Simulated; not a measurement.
All-electron atom: Ca+ in [Ar] 4s1. Method: non-relativistic Kohn-Sham, TPSS, spin-polarised, spherical densities, point nucleus; open shells are filled with parallel spins first; meta-GGA in the generalised Kohn-Sham scheme; computed with a radial shooting solver on a logarithmic mesh with Libxc functionals.

Radial electron density D(r) = 4 pi r^2 rho(r):

| r (bohr) | D(r) (e/bohr) | spin D(r) |
|---|---|---|
| 0.002516 | 0.3829 | 0.000174 |
| 0.002882 | 0.4953 | 0.000226 |
| 0.003276 | 0.6298 | 0.000287 |
| 0.003753 | 0.8110 | 0.000369 |
| 0.0043 | 1.041 | 0.000474 |
| 0.004926 | 1.333 | 0.000606 |
| 0.005599 | 1.676 | 0.000762 |
| 0.006414 | 2.130 | 0.000967 |
| 0.007349 | 2.693 | 0.00122 |
| 0.008419 | 3.387 | 0.00153 |
| 0.009569 | 4.179 | 0.00189 |
| 0.01096 | 5.188 | 0.00233 |
| 0.01256 | 6.390 | 0.00286 |
| 0.01439 | 7.797 | 0.00347 |
| 0.01636 | 9.314 | 0.00412 |
| 0.01874 | 11.12 | 0.00487 |
| 0.02147 | 13.10 | 0.00565 |
| 0.02459 | 15.19 | 0.00643 |
| 0.02795 | 17.18 | 0.00710 |
| 0.03203 | 19.22 | 0.00765 |
| 0.03669 | 21.01 | 0.00794 |
| 0.04204 | 22.42 | 0.00786 |
| 0.04778 | 23.23 | 0.00735 |
| 0.05474 | 23.45 | 0.00629 |
| 0.06271 | 22.96 | 0.00471 |
| 0.07185 | 21.85 | 0.00279 |
| 0.08166 | 20.41 | 0.000939 |
| 0.09355 | 18.80 | -0.000575 |
| 0.1072 | 17.54 | -0.00100 |
| 0.1228 | 17.01 | 0.000291 |
| 0.1396 | 17.44 | 0.00344 |
| 0.1599 | 18.87 | 0.00871 |
| 0.1832 | 20.97 | 0.0151 |
| 0.2099 | 23.08 | 0.0209 |
| 0.2385 | 24.38 | 0.0239 |
| 0.2733 | 24.34 | 0.0227 |
| 0.3131 | 22.53 | 0.0168 |
| 0.3587 | 19.16 | 0.00810 |
| 0.4077 | 15.15 | 0.00111 |
| 0.4671 | 10.97 | 0.000124 |
| 0.5351 | 7.797 | 0.00964 |
| 0.6131 | 6.191 | 0.0292 |
| 0.6968 | 6.063 | 0.0507 |
| 0.7983 | 6.796 | 0.0660 |
| 0.9146 | 7.592 | 0.0633 |
| 1.048 | 7.737 | 0.0413 |
| 1.191 | 7.083 | 0.0143 |
| 1.364 | 5.745 | -0.00512 |
| 1.563 | 4.127 | 0.00512 |
| 1.791 | 2.634 | 0.0572 |
| 2.036 | 1.587 | 0.136 |
| 2.332 | 0.9141 | 0.228 |
| 2.672 | 0.5889 | 0.309 |
| 3.061 | 0.4521 | 0.355 |
| 3.479 | 0.3789 | 0.349 |
| 3.986 | 0.2961 | 0.289 |
| 4.567 | 0.1971 | 0.196 |
| 5.232 | 0.1105 | 0.110 |
| 5.946 | 0.05480 | 0.0548 |
| 6.813 | 0.02148 | 0.0215 |
| 7.805 | 0.006631 | 0.00663 |
| 8.942 | 0.001553 | 0.00155 |
| 10.16 | 0.0002999 | 0.000300 |

D(r) has 3 maxima, at r = 0.0534, 0.254, 0.999 bohr, and minima at 0.124, 0.659 bohr, inside which lie 2.16, 10.32 electrons.

Time and hardware: the calculation behind this took 0.36 s on one thread (processor not recorded).
